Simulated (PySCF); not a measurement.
PySCF input file for CH8OSi2, SMILES [SiH3]CO[SiH3], PBE/def2-TZVP. Geometry: B3LYP-D3(BJ)/def2-SVP. The values are those of a single conformer.

```python
import numpy as np
from pyscf import gto, scf, dft, lo
from pyscf.data import radii
from pyscf.prop.polarizability import rks as pol

mol = gto.M(
    atom='''
    Si    1.65432098    0.95463279   -0.58297449
    C     0.74839880   -0.69912861   -0.29875118
    O    -0.65825499   -0.51875966   -0.42631718
    Si   -1.71719537   -0.39574067    0.85719000
    H     3.12807732    0.75359459   -0.44224261
    H     1.35092445    1.46505176   -1.94900292
    H     1.19348182    1.95111706    0.42569940
    H     1.07608317   -1.43533475   -1.05418825
    H     1.02780008   -1.12712109    0.68497486
    H    -1.43551492    0.81465129    1.68713151
    H    -3.07805407   -0.30434924    0.27124282
    H    -1.60690936   -1.59725014    1.74041277
    ''',
    basis='def2-TZVP',
    charge=0,
    spin=0,
    max_memory=1600,
    verbose=4,
)
mf = dft.RKS(mol, xc='pbe').density_fit(auxbasis='def2-universal-jkfit')
mf.grids.level = 3
mf.conv_tol = 1e-10
mf.max_cycle = 100
mf.kernel()
mf.analyze()

# [left out here: the lines that compute and print the populations, bond orders and multipoles]
```

Log of the run:

```
PySCF version 2.14.0

[INPUT] verbose = 4
[INPUT] num. atoms = 12
[INPUT] num. electrons = 50
[INPUT] charge = 0
[INPUT] spin (= nelec alpha-beta = 2S) = 0
[INPUT] symmetry False subgroup None
[INPUT] Mole.unit = angstrom
[INPUT] Symbol           X                Y                Z      unit          X                Y                Z       unit  Magmom
[INPUT]  1 Si     1.654320980000   0.954632790000  -0.582974490000 AA    3.126213574322   1.803994522629  -1.101662123708 Bohr   0.0
[INPUT]  2 C      0.748398800000  -0.699128610000  -0.298751180000 AA    1.414268763953  -1.321161598748  -0.564557909591 Bohr   0.0
[INPUT]  3 O     -0.658254990000  -0.518759660000  -0.426317180000 AA   -1.243921651228  -0.980313681872  -0.805622712397 Bohr   0.0
[INPUT]  4 Si    -1.717195370000  -0.395740670000   0.857190000000 AA   -3.245028951671  -0.747841482652   1.619854336716 Bohr   0.0
[INPUT]  5 H      3.128077320000   0.753594590000  -0.442242610000 AA    5.911209431263   1.424087384054  -0.835717413513 Bohr   0.0
[INPUT]  6 H      1.350924450000   1.465051760000  -1.949002920000 AA    2.552877225479   2.768546584712  -3.683081734778 Bohr   0.0
[INPUT]  7 H      1.193481820000   1.951117060000   0.425699400000 AA    2.255353774447   3.687076880367   0.804455277392 Bohr   0.0
[INPUT]  8 H      1.076083170000  -1.435334750000  -1.054188250000 AA    2.033502478554  -2.712389574571  -1.992127076235 Bohr   0.0
[INPUT]  9 H      1.027800080000  -1.127121090000   0.684974860000 AA    1.942260662006  -2.129950169321   1.294414887612 Bohr   0.0
[INPUT] 10 H     -1.435514920000   0.814651290000   1.687131510000 AA   -2.712730046527   1.539467825124   3.188216490024 Bohr   0.0
[INPUT] 11 H     -3.078054070000  -0.304349240000   0.271242820000 AA   -5.816679188903  -0.575136709820   0.512574643055 Bohr   0.0
[INPUT] 12 H     -1.606909360000  -1.597250140000   1.740412770000 AA   -3.036618597400  -3.018365317023   3.288903478996 Bohr   0.0

nuclear repulsion = 220.440380335782
[...]
MO #127 energy= 2.07808114955198   occ= 0
MO #128 energy= 2.17328246773787   occ= 0
MO #129 energy= 2.19584821739113   occ= 0
MO #130 energy= 2.26057205401764   occ= 0
MO #131 energy= 2.27305722972117   occ= 0
MO #132 energy= 2.28234679425553   occ= 0
MO #133 energy= 2.28655087946285   occ= 0
MO #134 energy= 2.31112012801975   occ= 0
MO #135 energy= 2.34593750131848   occ= 0
MO #136 energy= 2.35370450113596   occ= 0
MO #137 energy= 2.38774612450295   occ= 0
MO #138 energy= 2.43353447305016   occ= 0
MO #139 energy= 2.54640564613184   occ= 0
MO #140 energy= 2.55271862182738   occ= 0
MO #141 energy= 2.58471953438311   occ= 0
MO #142 energy= 2.63306786151495   occ= 0
MO #143 energy= 2.73504788052465   occ= 0
MO #144 energy= 2.75898672655704   occ= 0
MO #145 energy= 2.77937272246222   occ= 0
MO #146 energy= 2.78829226577829   occ= 0
MO #147 energy= 2.80150706760056   occ= 0
MO #148 energy= 2.87082981840737   occ= 0
MO #149 energy= 2.98168927586887   occ= 0
MO #150 energy= 3.08716425420731   occ= 0
MO #151 energy= 3.16107355090849   occ= 0
MO #152 energy= 3.19017569849765   occ= 0
MO #153 energy= 3.20648371088095   occ= 0
MO #154 energy= 3.2747086102049    occ= 0
MO #155 energy= 3.33116860553573   occ= 0
MO #156 energy= 3.35342879915605   occ= 0
MO #157 energy= 3.43770686052359   occ= 0
MO #158 energy= 3.51774702060333   occ= 0
MO #159 energy= 3.53562693506336   occ= 0
MO #160 energy= 4.09751794561593   occ= 0
MO #161 energy= 4.13946580930776   occ= 0
MO #162 energy= 4.43881398564456   occ= 0
MO #163 energy= 5.05124222162333   occ= 0
MO #164 energy= 5.05619011893996   occ= 0
MO #165 energy= 5.18435874645046   occ= 0
MO #166 energy= 5.23468280446861   occ= 0
MO #167 energy= 5.5749241231986    occ= 0
MO #168 energy= 5.66186445584842   occ= 0
MO #169 energy= 5.80848742627413   occ= 0
MO #170 energy= 6.02613299698909   occ= 0
MO #171 energy= 6.03932414477821   occ= 0
MO #172 energy= 6.04171159396812   occ= 0
MO #173 energy= 6.07309824208737   occ= 0
MO #174 energy= 6.32655342269452   occ= 0
MO #175 energy= 6.37157083269969   occ= 0
MO #176 energy= 6.38923816669604   occ= 0
MO #177 energy= 6.50041773859632   occ= 0
MO #178 energy= 6.65871387517387   occ= 0
MO #179 energy= 6.86358435575708   occ= 0
MO #180 energy= 6.95846258180828   occ= 0
MO #181 energy= 10.8741832321168   occ= 0
MO #182 energy= 10.923238195874    occ= 0
MO #183 energy= 21.9767355994342   occ= 0
MO #184 energy= 43.43080751088     occ= 0
 ** Mulliken pop on meta-lowdin orthogonal AOs  **
 ** Mulliken pop  **
pop of  0 Si 1s           1.99998
pop of  0 Si 2s           1.99955
pop of  0 Si 3s           1.09906
pop of  0 Si 4s           0.00366
pop of  0 Si 5s           0.00026
pop of  0 Si 2px          1.99978
pop of  0 Si 2py          1.99978
pop of  0 Si 2pz          1.99978
pop of  0 Si 3px          0.81021
pop of  0 Si 3py          0.75859
pop of  0 Si 3pz          0.85290
pop of  0 Si 4px          0.00856
pop of  0 Si 4py          0.00751
pop of  0 Si 4pz          0.00793
pop of  0 Si 5px          0.00070
pop of  0 Si 5py          0.00074
pop of  0 Si 5pz          0.00046
pop of  0 Si 6px          0.00008
pop of  0 Si 6py          0.00010
pop of  0 Si 6pz          0.00007
pop of  0 Si 3dxy         0.00331
pop of  0 Si 3dyz         0.00584
pop of  0 Si 3dz^2        0.00551
pop of  0 Si 3dxz         0.00198
pop of  0 Si 3dx2-y2      0.00559
pop of  0 Si 4dxy         0.00086
pop of  0 Si 4dyz         0.00207
pop of  0 Si 4dz^2        0.00148
pop of  0 Si 4dxz         0.00037
pop of  0 Si 4dx2-y2      0.00197
pop of  0 Si 4f-3         0.00014
pop of  0 Si 4f-2         0.00014
pop of  0 Si 4f-1         0.00060
pop of  0 Si 4f+0         0.00028
pop of  0 Si 4f+1         0.00032
pop of  0 Si 4f+2         0.00022
pop of  0 Si 4f+3         0.00080
pop of  1 C 1s            1.99986
pop of  1 C 2s            1.05094
pop of  1 C 3s            0.00212
pop of  1 C 4s            0.00234
pop of  1 C 5s            0.00023
pop of  1 C 2px           0.81038
pop of  1 C 2py           1.19225
pop of  1 C 2pz           1.14064
pop of  1 C 3px           0.00356
pop of  1 C 3py           0.00175
pop of  1 C 3pz           0.00272
pop of  1 C 4px           0.00097
pop of  1 C 4py           0.00034
pop of  1 C 4pz           0.00047
pop of  1 C 3dxy          0.00397
pop of  1 C 3dyz          0.00044
pop of  1 C 3dz^2         0.00128
pop of  1 C 3dxz          0.00281
pop of  1 C 3dx2-y2       0.00136
pop of  1 C 4dxy          0.00021
pop of  1 C 4dyz          0.00039
pop of  1 C 4dz^2         0.00016
pop of  1 C 4dxz          0.00024
pop of  1 C 4dx2-y2       0.00024
pop of  1 C 4f-3          0.00004
pop of  1 C 4f-2          0.00008
pop of  1 C 4f-1          0.00071
pop of  1 C 4f+0          0.00023
pop of  1 C 4f+1          0.00023
pop of  1 C 4f+2          0.00006
pop of  1 C 4f+3          0.00062
pop of  2 O 1s            1.99993
pop of  2 O 2s            1.62284
pop of  2 O 3s            0.00263
pop of  2 O 4s            0.00075
pop of  2 O 5s            0.00008
pop of  2 O 2px           1.34340
pop of  2 O 2py           1.84120
pop of  2 O 2pz           1.74493
pop of  2 O 3px           0.00264
pop of  2 O 3py           0.00678
pop of  2 O 3pz           0.00441
pop of  2 O 4px           0.00029
pop of  2 O 4py           0.00034
pop of  2 O 4pz           0.00089
pop of  2 O 3dxy          0.00029
pop of  2 O 3dyz          0.00193
pop of  2 O 3dz^2         0.00286
pop of  2 O 3dxz          0.00262
pop of  2 O 3dx2-y2       0.00139
pop of  2 O 4dxy          0.00005
pop of  2 O 4dyz          0.00023
pop of  2 O 4dz^2         0.00034
pop of  2 O 4dxz          0.00033
pop of  2 O 4dx2-y2       0.00011
pop of  2 O 4f-3          0.00019
pop of  2 O 4f-2          0.00007
pop of  2 O 4f-1          0.00002
pop of  2 O 4f+0          0.00003
pop of  2 O 4f+1          0.00024
pop of  2 O 4f+2          0.00023
pop of  2 O 4f+3          0.00022
pop of  3 Si 1s           1.99998
pop of  3 Si 2s           1.99956
pop of  3 Si 3s           1.05266
pop of  3 Si 4s           0.00513
pop of  3 Si 5s           0.00034
pop of  3 Si 2px          1.99979
pop of  3 Si 2py          1.99979
pop of  3 Si 2pz          1.99978
pop of  3 Si 3px          0.68773
pop of  3 Si 3py          0.85432
pop of  3 Si 3pz          0.63435
pop of  3 Si 4px          0.00822
pop of  3 Si 4py          0.01002
pop of  3 Si 4pz          0.01165
pop of  3 Si 5px          0.00099
pop of  3 Si 5py          0.00063
pop of  3 Si 5pz          0.00137
pop of  3 Si 6px          0.00012
pop of  3 Si 6py          0.00008
pop of  3 Si 6pz          0.00014
pop of  3 Si 3dxy         0.00672
pop of  3 Si 3dyz         0.01605
pop of  3 Si 3dz^2        0.00660
pop of  3 Si 3dxz         0.00686
pop of  3 Si 3dx2-y2      0.00822
pop of  3 Si 4dxy         0.00026
pop of  3 Si 4dyz         0.00280
pop of  3 Si 4dz^2        0.00110
pop of  3 Si 4dxz         0.00184
pop of  3 Si 4dx2-y2      0.00254
pop of  3 Si 4f-3         0.00012
pop of  3 Si 4f-2         0.00014
pop of  3 Si 4f-1         0.00032
pop of  3 Si 4f+0         0.00010
pop of  3 Si 4f+1         0.00025
pop of  3 Si 4f+2         0.00164
pop of  3 Si 4f+3         0.00018
pop of  4 H 1s            1.07325
pop of  4 H 2s            0.00320
pop of  4 H 3s            0.00063
pop of  4 H 2px           0.00316
pop of  4 H 2py           0.00008
pop of  4 H 2pz           0.00003
pop of  5 H 1s            1.06661
pop of  5 H 2s            0.00343
pop of  5 H 3s            0.00046
pop of  5 H 2px           0.00018
pop of  5 H 2py           0.00037
pop of  5 H 2pz           0.00274
pop of  6 H 1s            1.06971
pop of  6 H 2s            0.00294
pop of  6 H 3s            0.00050
pop of  6 H 2px           0.00035
pop of  6 H 2py           0.00143
pop of  6 H 2pz           0.00149
pop of  7 H 1s            0.86359
pop of  7 H 2s            0.00445
pop of  7 H 3s            0.00274
pop of  7 H 2px           0.00016
pop of  7 H 2py           0.00039
pop of  7 H 2pz           0.00045
pop of  8 H 1s            0.88518
pop of  8 H 2s            0.00423
pop of  8 H 3s            0.00259
pop of  8 H 2px           0.00024
pop of  8 H 2py           0.00031
pop of  8 H 2pz           0.00057
pop of  9 H 1s            1.09858
pop of  9 H 2s            0.00332
pop of  9 H 3s            0.00133
pop of  9 H 2px           0.00038
pop of  9 H 2py           0.00274
pop of  9 H 2pz           0.00110
pop of  10 H 1s           1.07303
pop of  10 H 2s           0.00374
pop of  10 H 3s           0.00054
pop of  10 H 2px          0.00308
pop of  10 H 2py          0.00003
pop of  10 H 2pz          0.00082
pop of  11 H 1s           1.09949
pop of  11 H 2s           0.00355
pop of  11 H 3s           0.00123
pop of  11 H 2px          0.00018
pop of  11 H 2py          0.00271
pop of  11 H 2pz          0.00122
 [note: PySCF takes these on meta-Lowdin orbitals]
 ** Mulliken atomic charges  **
charge of    0Si =      0.41883
charge of    1C =     -0.22163
charge of    2O =     -0.58225
charge of    3Si =      0.67759
charge of    4H =     -0.08036
charge of    5H =     -0.07379
charge of    6H =     -0.07642
charge of    7H =      0.12823
charge of    8H =      0.10688
charge of    9H =     -0.10746
charge of   10H =     -0.08124
charge of   11H =     -0.10838
Dipole moment(X, Y, Z, Debye):  0.50492, -0.53778,  0.51358
Mulliken charges [ 0.1344 -0.1547 -0.3023  0.262  -0.0286 -0.0173 -0.0201  0.1226  0.1049
 -0.0375 -0.023  -0.0405] spin [0. 0. 0. 0. 0. 0. 0. 0. 0. 0. 0. 0.]
lowdin charges [ 0.2414 -0.4846  0.0671  0.1354 -0.0316 -0.0297 -0.0298  0.1314  0.1249
 -0.0439 -0.0361 -0.0444] spin [0. 0. 0. 0. 0. 0. 0. 0. 0. 0. 0. 0.]
meta_lowdin charges [ 0.4188 -0.2216 -0.5822  0.6776 -0.0804 -0.0738 -0.0764  0.1282  0.1069
 -0.1075 -0.0812 -0.1084] spin [0. 0. 0. 0. 0. 0. 0. 0. 0. 0. 0. 0.]
IAO charges [ 0.5524 -0.3262 -0.6147  0.8087 -0.1102 -0.1015 -0.1045  0.1574  0.1332
 -0.1413 -0.112  -0.1414] spin [0. 0. 0. 0. 0. 0. 0. 0. 0. 0. 0. 0.]
bond order Si1-C2: Mayer 1.001, Wiberg (Lowdin) 1.187
bond order Si1-O3: Mayer 0.037, Wiberg (Lowdin) 0.140
bond order C2-O3: Mayer 0.947, Wiberg (Lowdin) 1.484
bond order C2-Si4: Mayer 0.056, Wiberg (Lowdin) 0.206
bond order O3-Si4: Mayer 1.174, Wiberg (Lowdin) 1.585
bond order Si1-H5: Mayer 0.936, Wiberg (Lowdin) 0.951
bond order Si1-H6: Mayer 0.951, Wiberg (Lowdin) 0.957
bond order Si1-H7: Mayer 0.947, Wiberg (Lowdin) 0.954
bond order C2-H8: Mayer 0.933, Wiberg (Lowdin) 0.879
bond order C2-H9: Mayer 0.928, Wiberg (Lowdin) 0.874
bond order Si4-H10: Mayer 0.925, Wiberg (Lowdin) 0.963
bond order Si4-H11: Mayer 0.948, Wiberg (Lowdin) 0.967
bond order Si4-H12: Mayer 0.928, Wiberg (Lowdin) 0.962
dipole / D [ 0.5049 -0.5378  0.5136] traceless quadrupole (Buckingham) / D A [[ 0.7198 -2.034  -1.5019]
 [-2.034  -0.2216  0.1427]
 [-1.5019  0.1427 -0.4982]]
ESP charges [ 0.2062 -0.1494 -0.2598  0.2902 -0.0675 -0.0436 -0.0469  0.1229  0.1053
 -0.0548 -0.0385 -0.064 ]
Isotropic polarizability 72.5461247525
Polarizability anisotropy 14.4004173839
 [note: in bohr^3; PySCF takes this from the diagonal elements only (81.85, 69.93, 65.85). The off-diagonal ones are not small in this frame (xy 5.37, xz -6.16, yz -2.57), so the true, rotation-invariant anisotropy is larger]
```

The run converged.

Cost: very roughly 70 core-seconds.
